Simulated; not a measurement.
Program: an electronic-structure code. Geometries: PBE0-D4/def2-TZVP. ΔE: electronic, gas phase. CCSD(T)/CBS is the MP2 limit (def2-TZVPP, def2-QZVPP) plus CCSD(T) − MP2 in def2-TZVPP, frozen cores. This one scheme is used for every species. DFT in def2-TZVPP. For Ge outer-core shells are correlated without core-valence functions, which leaves a few kJ/mol of doubt a bond. Scalar relativity is left out up to krypton. One conformer a species, not always the lowest.

Consider the ligand exchange at a Ge–C bond: `C=C[CH2][GeH]([F])[F]` + CH₃OH → `C[O][GeH]([F])[F]` + propene.

`C=C[CH2][GeH]([F])[F]`:

Z-matrix (Å, degrees):
```
C
C 1 1.489
Ge 1 1.942 2 110.6
H 1 1.093 2 112.1 3 -118.1
H 1 1.093 2 111.9 3 119.9
C 2 1.327 1 124.8 3 -106.3
H 2 1.087 1 116.0 3 71.9
F 3 1.731 1 109.0 2 -173.8
F 3 1.731 1 107.9 2 -61.1
H 3 1.531 1 119.4 2 61.8
H 6 1.086 2 121.7 1 -1.8
H 6 1.083 2 121.3 1 178.8
```

CH₃OH:

Z-matrix (Å, degrees):
```
C
O 1 1.409
H 1 1.097 2 112.4
H 1 1.090 2 107.0 3 -118.5
H 1 1.097 2 112.4 3 123.0
H 2 0.959 1 108.5 3 -61.6
```

`C[O][GeH]([F])[F]`:

Z-matrix (Å, degrees):
```
C
O 1 1.421
H 1 1.094 2 111.4
H 1 1.091 2 107.2 3 -118.9
H 1 1.094 2 111.4 3 122.1
Ge 2 1.737 1 120.9 3 -61.0
F 6 1.722 2 109.2 1 -56.1
F 6 1.722 2 109.2 1 56.4
H 6 1.517 2 111.7 1 -179.8
```

`C=CC`:

Cartesian coordinates in Å:
```
C -1.372 -0.110 -0.160
C -0.173 0.446 -0.259
C 1.093 -0.151 0.251
H -1.510 -1.075 0.318
H -2.257 0.376 -0.553
H -0.084 1.415 -0.747
H 1.815 -0.292 -0.559
H 1.571 0.508 0.983
H 0.916 -1.118 0.725
```

CCSD(T)/CBS gives -10.9 kcal/mol.

Task: Another level gave -12.6 kcal/mol. Which?
A. HF/def2-TZVPP
B. BLYP-D4/def2-TZVPP
C. revPBE-D4/def2-TZVPP
D. BHLYP-D4/def2-TZVPP

Result: D. BHLYP-D4 -12.6, revPBE-D4 -9.8, BLYP-D4 -11.5, HF/def2-TZVPP -15.5 kcal/mol.

Largest T1 diagnostic among the species: 0.012.

Leaving LDA and LC-ωPBE aside and taking each functional with its dispersion term where it has one, the values, not all of them listed here, spread over 3.2 kcal/mol, from B97M-V to PBE-D4. At CCSD(T), def2-SVP lies −3.8 kcal/mol from the extrapolated value and def2-TZVPP −1.2 kcal/mol.

CCSD(T)/CBS has its own doubt, a few kJ/mol and more with outer-core shells, so smaller differences from it don't rank the levels.

Wall-clock times of runs on species here (6 to 12 atoms): BHLYP-D4/def2-TZVPP single point (4 runs), 1.1 to 4.7 s each on 2 to 4 threads, plus one NVIDIA H100 GPU for one of the runs; PBE0-D4/def2-TZVPP single point (4 runs), 1.2 to 4.4 s each on 2 to 4 threads, plus one NVIDIA H100 GPU for one of the runs; MP2/def2-QZVPP single point (3 runs), 5.5 to 32 s each on 2 to 4 threads, plus one NVIDIA H100 GPU for one of the runs; PBE0-D4/def2-TZVP vibrational analysis (4 runs), 29 s to 3.4 min each on 2 to 4 threads, plus one NVIDIA H100 GPU for one of the runs. The processor was Arm Neoverse N1 (where recorded). Some hosts and some GPUs were shared, and the program was a development build.
